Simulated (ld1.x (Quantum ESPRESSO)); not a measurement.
Values are calculated unless marked as measured or tabulated.
# Pseudopotentials across the periodic table

Generated with ld1.x 7.5 (TM, RRKJ, ultrasoft, PAW), atompaw 4.2 or ONCVPSP 4.0.1. The cutoff is in Ry: for ld1.x and atompaw files where the sum of valence levels is converged to 10 mRy in a Bessel basis, for ONCV files where the hardest occupied wave has 1 mHa per electron of residual kinetic energy. The error is the largest all-electron minus pseudo excitation energy over each file’s own four to seven test configurations (ionisations up to +4, promotions, holes and added fractions of an electron), all of which were solved. The labels leave out finer settings (local radius, basis sizes, second energies), which also bear on the numbers. Spin-polarised tests are not counted. The rows are a selection from randomly drawn settings: files with unsolved tests, undetermined cutoffs or missed reference levels are left out.

A true bound ghost makes a file unfit for plane-wave use even where its test errors are small: the radial tests pick states by their node count and pass the ghost by.

| element | potential | cutoff (Ry) | largest error (meV) | bound ghosts |
| --- | --- | --- | --- | --- |
| Be | RRKJ, PBE, scalar-relativistic, rc 1.55/3.00/2.85 (spd), local d, core correction no, reference 2s1 2p0 | 30 | +84 | none |
| Hf | TM, PBE, scalar-relativistic, rc 2.60/4.20/3.00 (spd), local s, core correction no, reference 5d2 6s1.5 6p0 | 18 | +127 | none |
| Pt | RRKJ, LDA (PZ), scalar-relativistic, rc 2.55/3.75/1.55 (spd), local s, core correction no, reference 5d10 6s0 6p0 | 60 | -434 | none |
| Bi | PAW, PBEsol, scalar-relativistic, rc 1.45/1.85/1.05 (spd), local smoothed, core correction yes, reference 5s2 5p6 5d10 6s2 6p3 | 100 | +98 | s |
| At | TM semilocal, LDA (PZ), scalar-relativistic, rc 1.35/1.85/1.80 (spd), local d, core correction yes, reference 6s1.75 6p5.25 | 100 | -27 | none |

(1) Fill in the row for Mn: ultrasoft, LDA (PZ), scalar-relativistic, rc 2.30/2.65/1.75 (spd), local smoothed, core correction yes, reference 3d5 4s2 4p0.

(2) Fill in the row for Ga: TM, PBE, fully relativistic, rc 1.70/2.70/2.80 (spd), local p, core correction no, reference 4s2 4p1.

## Answers

(1) cutoff 35 Ry, largest error -254 meV, bound ghosts: none.

(2) cutoff 15 Ry, largest error +92 meV, bound ghosts: s.

Time and hardware: 7 timed runs behind this needed 1.3 to 3.6 s of wall time each (median 2.2 s), on one thread (processor not recorded).
